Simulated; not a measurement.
Input for the program:
Input:
```yaml
crystal:
  periodic: [false, false, false]
  atoms:
    - {symbol: P, position_ang: [-0.00000000, -0.00000000, -0.96048449]}
    - {symbol: P, position_ang: [0.00000000, 0.00000000, 0.96048449]}
basis:
  gaussian:
    orbitals: def2-SVPD
magnetization: {spin_polarized: false}
correlation: {method: ccsd_t}
```

What does this run give for the MP2 correlation energy, coupled-cluster correlation energy (without the perturbative part)?


The MP2 correlation energy comes out as -0.2386 Eh and the coupled-cluster correlation energy (without the perturbative part) is -0.2560 Eh.
